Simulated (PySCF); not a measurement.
## Electric field gradients of `[Cl][Zr+2]12345678([Cl])(<-[cH]9[cH]->1[cH]->2[cH-]->3[cH]->49)<-[cH]1[cH]->5[cH]->6[cH-]->7[cH]->81`, C$_{10}$H$_{10}$Cl$_{2}$Zr

Geometry:
```json
{"atom": "Zr1", "x (Å)": "0.693", "y (Å)": "-0.001", "z (Å)": "0.001"}
{"atom": "C2", "x (Å)": "-1.318", "y (Å)": "0.187", "z (Å)": "1.448"}
{"atom": "C3", "x (Å)": "-0.404", "y (Å)": "1.182", "z (Å)": "1.867"}
{"atom": "C4", "x (Å)": "0.720", "y (Å)": "0.528", "z (Å)": "2.432"}
{"atom": "C5", "x (Å)": "0.509", "y (Å)": "-0.862", "z (Å)": "2.341"}
{"atom": "C6", "x (Å)": "-0.741", "y (Å)": "-1.079", "z (Å)": "1.712"}
{"atom": "H7", "x (Å)": "-2.335", "y (Å)": "0.362", "z (Å)": "1.120"}
{"atom": "H8", "x (Å)": "-0.587", "y (Å)": "2.251", "z (Å)": "1.884"}
{"atom": "H9", "x (Å)": "1.553", "y (Å)": "1.014", "z (Å)": "2.927"}
{"atom": "H10", "x (Å)": "1.148", "y (Å)": "-1.630", "z (Å)": "2.760"}
{"atom": "H11", "x (Å)": "-1.234", "y (Å)": "-2.039", "z (Å)": "1.605"}
{"atom": "C12", "x (Å)": "-1.172", "y (Å)": "-0.618", "z (Å)": "-1.529"}
{"atom": "C13", "x (Å)": "0.010", "y (Å)": "-1.164", "z (Å)": "-2.076"}
{"atom": "C14", "x (Å)": "0.848", "y (Å)": "-0.090", "z (Å)": "-2.464"}
{"atom": "C15", "x (Å)": "0.178", "y (Å)": "1.118", "z (Å)": "-2.163"}
{"atom": "C16", "x (Å)": "-1.065", "y (Å)": "0.795", "z (Å)": "-1.576"}
{"atom": "H17", "x (Å)": "-2.060", "y (Å)": "-1.180", "z (Å)": "-1.262"}
{"atom": "H18", "x (Å)": "0.199", "y (Å)": "-2.214", "z (Å)": "-2.267"}
{"atom": "H19", "x (Å)": "1.796", "y (Å)": "-0.180", "z (Å)": "-2.983"}
{"atom": "H20", "x (Å)": "0.517", "y (Å)": "2.113", "z (Å)": "-2.428"}
{"atom": "H21", "x (Å)": "-1.856", "y (Å)": "1.502", "z (Å)": "-1.353"}
{"atom": "Cl22", "x (Å)": "2.296", "y (Å)": "1.691", "z (Å)": "0.013"}
{"atom": "Cl23", "x (Å)": "2.303", "y (Å)": "-1.686", "z (Å)": "-0.010"}
```

Calculated values (PySCF integrals, density fitting): field gradients with picture change, PBE/x2c-SVPall-2c (x2c-SVPall-2c with s functions decontracted on Zr), 2c X2C, spin–orbit coupling included (SNSO), IEF-PCM dichloromethane, finite nuclei, structure from GFN2-xTB. The geometry comes from tight binding, so the shape of the complex may be an artefact.

Quadrupole moments (barn): 91Zr -0.176, 35Cl -0.08165. Density functionals give field gradients at transition metals only roughly, most of all for d10 centres.

Question: Give Vzz, the asymmetry η and eQq/h.

Answer: 
| nucleus | atoms | Vzz (au) | η | eQq/h (MHz) |
| --- | --- | --- | --- | --- |
| 91Zr | Zr1 | 0.415 | 0.31 | -17.17 |
| 35Cl | Cl22/Cl23 | 0.818 | 0.84 | -15.70 |

Question: Where would the pure NQR of 35Cl at Cl22/Cl23 lie?

Answer: I = 3/2: ν = ½|eQq/h|(1 + η²/3)^½ = 9 MHz, an estimate for the free molecule; solids mostly lie some per cent lower.

Question: What do the heavy atoms' gradients become without picture change?

Answer: 
| atoms | with picture change | without |
| --- | --- | --- |
| Zr1 | 0.415 | 0.444 |

Vzz in au. Without picture change the untransformed operator acts on decoupled orbitals, whose amplitude near the nucleus is too large.

Run time: the PySCF run behind this (23 atoms in its input) took 2.9 min of wall time on one thread of Intel Xeon 6975P-C, with a peak memory of 2 GiB. The host was shared, so the time is rough.
